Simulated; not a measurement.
Reaction (ligand exchange at the Si–C bond): `F[C]1=C([SiH3])[CH2][AlH]1` + `[NH2][AlH][SeH]` → `[SiH3][NH][AlH][SeH]` + `F[C]1=C[CH2][AlH]1`

Isolated molecules relaxed with PBE0-D4/def2-TZVP; ΔE leaves out vibrations. CCSD(T)/CBS adds triple-zeta CCSD(T) − MP2 to the extrapolated MP2 energy (def2 sets, frozen cores). For Se outer-core shells are correlated without core-valence functions, which leaves a few kJ/mol of doubt a bond. Scalar relativity is left out up to krypton. Each species was taken in one conformer, which may not be the lowest.

| species | SCS-MP2/def2-QZVPP energy (Eh) |
| --- | --- |
| `F[C]1=C([SiH3])[CH2][AlH]1` | -748.45681 |
| `[NH2][AlH][SeH]` | -2699.56297 |
| `[SiH3][NH][AlH][SeH]` | -2989.84234 |
| `F[C]1=C[CH2][AlH]1` | -458.19557 |

Work out ΔE.

ΔE = (-2989.84234) + (-458.19557) − (-748.45681) − (-2699.56297) = -0.01813 Eh = -47.6 kJ/mol. CCSD(T)/CBS gives -45.4 kJ/mol.

Largest T1 diagnostic among the species: 0.013.

From PBE to PBE0 (25 % exact exchange), in def2-TZVPP and without D4, ΔE moves by −4.8 kJ/mol. In def2-TZVPP, CCSD(T) changes the Hartree–Fock value by +10.5 kJ/mol (the triples alone add +2.2 kJ/mol) and MP2 changes it by +11.3 kJ/mol.

Wall times of runs on species here (7 to 12 atoms): PBE0-D4/def2-TZVPP single point (4 runs), 2.1 to 4.2 s each on 2 to 4 threads; PBE0-D4/def2-TZVP vibrational analysis (2 runs), 73 s to 3.2 min each on 2 threads. They ran on various Arm Neoverse and Intel Xeon processors. The hosts were shared, and the program was a development build.
